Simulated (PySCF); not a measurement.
Isomers of C8H17P.

All values: PBE0/pcSseg-1 (PySCF) at GFN2-xTB geometries, gas phase, one conformer each.

Question: Rank by LUMO energy, lowest first.
A. `[CH2:1]=[CH:2][P:3]([CH2:4][CH2:5][CH3:6])[CH:7]([CH3:8])[CH3:9]` with C1–C2–P3–C4 -127°, C2–P3–C4–C5 71°, P3–C4–C5–C6 179°, C2–P3–C7–C8 -68°
B. `[CH3:1][C:2]([CH3:3])([CH3:4])[CH:5]1[CH2:6][P:7]([CH3:8])[CH2:9]1` with C2–C5–C6–P7 -141°, C5–C6–P7–C8 -84°, C6–P7–C9–C5 -13°, C2–C5–C9–P7 141°
C. `[CH2:1]=[CH:2][P@@:3](=[CH2:4])([CH3:5])[C:6]([CH3:7])([CH3:8])[CH3:9]` with C1–C2–P3–C4 -7°
D. `C=C[PH](C=C)(CC)CC`
E. `[CH3:1][CH2:2][P:3]([CH3:4])[CH:5]1[CH2:6][CH2:7][CH2:8][CH2:9]1` with C1–C2–P3–C4 -77°, C2–P3–C5–C6 172°, P3–C5–C6–C7 161°, C5–C6–C7–C8 -26°, C6–C7–C8–C9 1°, C7–C8–C9–C5 24°

Answer: D (-0.56 eV), C (-0.41 eV), A (-0.14 eV), B (0.90 eV), E (1.08 eV).

Question: Rank by HOMO energy, lowest first.
A. `[CH2:1]=[CH:2][P@@:3](=[CH2:4])([CH3:5])[C:6]([CH3:7])([CH3:8])[CH3:9]` with C1–C2–P3–C4 -7°
B. `[CH2:1]=[CH:2][P:3]([CH2:4][CH3:5])[CH2:6][CH:7]([CH3:8])[CH3:9]` with C1–C2–P3–C4 -84°, C2–P3–C4–C5 -179°, C2–P3–C6–C7 -78°, P3–C6–C7–C8 -66°
C. `[CH3:1][CH2:2][P:3]([CH:4]([CH3:5])[CH3:6])[CH:7]1[CH2:8][CH2:9]1` with C1–C2–P3–C4 -170°, C2–P3–C4–C5 -73°, C2–P3–C7–C8 163°
D. `C=C[PH](C=C)(CC)CC`

Answer: C (-6.54 eV), B (-6.40 eV), D (-5.69 eV), A (-5.15 eV).

Question: Rank by the highest Hirshfeld charge on any atom, highest value first.
A. `C=C[PH](C=C)(CC)CC`
B. `[CH2:1]=[CH:2][P:3]([CH2:4][CH3:5])[CH2:6][CH:7]([CH3:8])[CH3:9]` with C1–C2–P3–C4 -84°, C2–P3–C4–C5 -179°, C2–P3–C6–C7 -78°, P3–C6–C7–C8 -66°
C. `[CH3:1][C:2]([CH3:3])([CH3:4])[CH:5]1[CH2:6][P:7]([CH3:8])[CH2:9]1` with C2–C5–C6–P7 -141°, C5–C6–P7–C8 -84°, C6–P7–C9–C5 -13°, C2–C5–C9–P7 141°
D. `[CH3:1][CH2:2][P:3]([CH3:4])[CH:5]1[CH2:6][CH2:7][CH2:8][CH2:9]1` with C1–C2–P3–C4 -77°, C2–P3–C5–C6 172°, P3–C5–C6–C7 161°, C5–C6–C7–C8 -26°, C6–C7–C8–C9 1°, C7–C8–C9–C5 24°
E. `[CH2:1]=[CH:2][P@@:3](=[CH2:4])([CH3:5])[C:6]([CH3:7])([CH3:8])[CH3:9]` with C1–C2–P3–C4 -7°

Answer: E (+0.370 e), A (+0.335 e), B (+0.166 e), D (+0.152 e), C (+0.134 e).

All values together:

```json
{"SMILES": "CCP(C)C1CCCC1", "μ (D)": "1.23", "HOMO (eV)": "-6.45", "LUMO (eV)": "1.08", "lowest IAO charge (e)": "-0.608 (C)", "highest IAO charge (e)": "+0.474 (P)", "lowest Hirshfeld charge (e)": "-0.168 (C)", "highest Hirshfeld charge (e)": "+0.152 (P)"}
{"SMILES": "C=CP(CC)CC(C)C", "μ (D)": "1.15", "HOMO (eV)": "-6.40", "LUMO (eV)": "-0.18", "lowest IAO charge (e)": "-0.429 (C)", "highest IAO charge (e)": "+0.480 (P)", "lowest Hirshfeld charge (e)": "-0.124 (C)", "highest Hirshfeld charge (e)": "+0.166 (P)"}
{"SMILES": "C=C[P@@](=C)(C)C(C)(C)C", "μ (D)": "3.00", "HOMO (eV)": "-5.15", "LUMO (eV)": "-0.41", "lowest IAO charge (e)": "-0.927 (C)", "highest IAO charge (e)": "+1.153 (P)", "lowest Hirshfeld charge (e)": "-0.320 (C)", "highest Hirshfeld charge (e)": "+0.370 (P)"}
{"SMILES": "CP1CC(C(C)(C)C)C1", "μ (D)": "1.42", "HOMO (eV)": "-6.28", "LUMO (eV)": "0.90", "lowest IAO charge (e)": "-0.609 (C)", "highest IAO charge (e)": "+0.462 (P)", "lowest Hirshfeld charge (e)": "-0.168 (C)", "highest Hirshfeld charge (e)": "+0.134 (P)"}
{"SMILES": "CCP(C(C)C)C1CC1", "μ (D)": "1.26", "HOMO (eV)": "-6.54", "LUMO (eV)": "1.11", "lowest IAO charge (e)": "-0.425 (C)", "highest IAO charge (e)": "+0.464 (P)", "lowest Hirshfeld charge (e)": "-0.125 (C)", "highest Hirshfeld charge (e)": "+0.160 (P)"}
{"SMILES": "C=C[PH](C=C)(CC)CC", "μ (D)": "0.30", "HOMO (eV)": "-5.69", "LUMO (eV)": "-0.56", "lowest IAO charge (e)": "-0.530 (C)", "highest IAO charge (e)": "+1.127 (P)", "lowest Hirshfeld charge (e)": "-0.149 (C)", "highest Hirshfeld charge (e)": "+0.335 (P)"}
{"SMILES": "C=CP(CCC)C(C)C", "μ (D)": "1.14", "HOMO (eV)": "-6.63", "LUMO (eV)": "-0.14", "lowest IAO charge (e)": "-0.427 (C)", "highest IAO charge (e)": "+0.469 (P)", "lowest Hirshfeld charge (e)": "-0.126 (C)", "highest Hirshfeld charge (e)": "+0.155 (P)"}
```

Conformers: `[CH3:1][CH2:2][P:3]([CH3:4])[CH:5]1[CH2:6][CH2:7][CH2:8][CH2:9]1` with C1–C2–P3–C4 -77°, C2–P3–C5–C6 172°, P3–C5–C6–C7 161°, C5–C6–C7–C8 -26°, C6–C7–C8–C9 1°, C7–C8–C9–C5 24°; `[CH2:1]=[CH:2][P:3]([CH2:4][CH3:5])[CH2:6][CH:7]([CH3:8])[CH3:9]` with C1–C2–P3–C4 -84°, C2–P3–C4–C5 -179°, C2–P3–C6–C7 -78°, P3–C6–C7–C8 -66°; `[CH2:1]=[CH:2][P@@:3](=[CH2:4])([CH3:5])[C:6]([CH3:7])([CH3:8])[CH3:9]` with C1–C2–P3–C4 -7°; `[CH3:1][C:2]([CH3:3])([CH3:4])[CH:5]1[CH2:6][P:7]([CH3:8])[CH2:9]1` with C2–C5–C6–P7 -141°, C5–C6–P7–C8 -84°, C6–P7–C9–C5 -13°, C2–C5–C9–P7 141°; `[CH3:1][CH2:2][P:3]([CH:4]([CH3:5])[CH3:6])[CH:7]1[CH2:8][CH2:9]1` with C1–C2–P3–C4 -170°, C2–P3–C4–C5 -73°, C2–P3–C7–C8 163°; `[CH2:1]=[CH:2][P:3]([CH2:4][CH2:5][CH3:6])[CH:7]([CH3:8])[CH3:9]` with C1–C2–P3–C4 -127°, C2–P3–C4–C5 71°, P3–C4–C5–C6 179°, C2–P3–C7–C8 -68°.

Time and hardware: 7 timed runs behind this (PBE0/pcSseg-1 NMR shielding; inputs of 26 atoms) took 61 s to 3.1 min of wall time each (median 90 s), on one thread of Arm Neoverse N1 or Arm Neoverse V1 (where recorded). Some hosts were shared with other jobs, which can slow a run.
